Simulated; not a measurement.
The osmium ion Os36+, configuration [Kr] 4d4.

Calculated with a radial shooting solver on a logarithmic mesh with Libxc functionals: Dirac Kohn-Sham, PBEsol, spin-unpolarised, spherical densities, finite nucleus; open shells fill j = l - 1/2 first; Fermi nuclear charge, rms radius 5.4126 fm.

Energy parts (eV):
total: -449667.47
kinetic: 513080.89
electron-nucleus: -1063132.75
Hartree: 107873.43
exchange-correlation: -7489.04

Orbitals (lengths in bohr, moments of r in powers of bohr):
\begin{tabular}{lrrrr}
orbital & occ. & eigenvalue (eV) & <r^4> & <r> \\ \hline
1s1/2 & 2 & -75219.22 & 5.133e-07 & 0.01774 \\
2s1/2 & 2 & -14345.54 & 0.00007584 & 0.07427 \\
2p1/2 & 2 & -13803.17 & 0.00004542 & 0.06131 \\
2p3/2 & 4 & -12273.05 & 0.00006770 & 0.06949 \\
3s1/2 & 2 & -4469.317 & 0.002674 & 0.1919 \\
3p1/2 & 2 & -4229.605 & 0.002335 & 0.1819 \\
3p3/2 & 4 & -3889.092 & 0.003100 & 0.1964 \\
3d3/2 & 4 & -3491.365 & 0.002052 & 0.1713 \\
3d5/2 & 6 & -3417.290 & 0.002233 & 0.1757 \\
4s1/2 & 2 & -1952.109 & 0.04316 & 0.3954 \\
4p1/2 & 2 & -1849.079 & 0.04341 & 0.3929 \\
4p3/2 & 4 & -1746.133 & 0.05376 & 0.4154 \\
4d3/2 & 4 & -1579.312 & 0.05207 & 0.4058 \\
4d5/2 & 0 & -1557.509 & 0.05517 & 0.4122 \\
\end{tabular}

The highest occupied level is 4d3/2 at -1579.3 eV. For comparison, the ionisation energy in NIST's Atomic Spectra Database is 1606 eV (theoretical). In exact Kohn-Sham theory the highest level is minus the ionisation energy, but local and semilocal functionals leave it too shallow, through self-interaction and a potential that decays too fast; potentials with the right tail come closer. The electron density at the nucleus is 1.674e+06 e/bohr^3.

Beside tabulated values, note that spin-unpolarised runs miss the spin-polarisation part of the exchange energy of open shells.

The run behind this took 0.09 s (wall time) on one thread (processor not recorded).
